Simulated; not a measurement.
Input (RI-MP2/def2-TZVPPD):
A basis named .json is the Basis Set Exchange file of that set.

Input:
```yaml
crystal:
  periodic: [false, false, false]
  atoms:
    - {symbol: Cu, position_ang: [-0.00000000, -0.00000000, -1.68966090]}
    - {symbol: I, position_ang: [0.00000000, 0.00000000, 0.92453144]}
basis:
  gaussian:
    orbitals: def2-TZVPPD.json
    fitting: {mean_field: def2-universal-jkfit, correlation: def2-TZVPPD-RIFIT.json}
total_charge: -1
magnetization: {spin_polarized: true, initial_magnetization: 1}
correlation: {method: mp2, electrons: outside_noble_gas}
```

Output:

```
Functional definition: HF
integrals: 0.07 GiB planned
482 factors; integrals over basis functions are off by at most 5.5e-1 eV
425 factors; integrals over basis functions are off by at most 1.7e2 eV
mean field: 0.38 GiB planned
mean field evaluation 1: about -52671.2980 eV, gradient 2.3e1 eV
mean field evaluation 2: about -52671.4748 eV, gradient 2.9e1 eV
mean field evaluation 4: about -52672.7823 eV, gradient 1.6e0 eV
mean field evaluation 8: about -52672.8457 eV, gradient 3.7e-3 eV
mean field evaluation 16: about -52668.9725 eV, gradient 9.3e0 eV
mean field evaluation 32: about -52671.9678 eV, gradient 9.1e-1 eV
mean field -52672.84565008 eV, -1935.6913747035 hartree, gradient 2.1e-6 eV, S^2 0.754085; 4 other end points of the search recorded, 0 dependent functions left out
18 core orbitals not correlated
reference -52672.84565008 eV, -1935.6913747035 hartree; 10, 9 occupied and 98, 99 virtual orbitals, 425 factors
second order -17.40404264 eV of doubles, -0.00000000 eV of singles
Total energy: -52690.24969272 eV, -1936.3309614736 hartree
```

The spin state was set by rule; other spins were not relaxed.
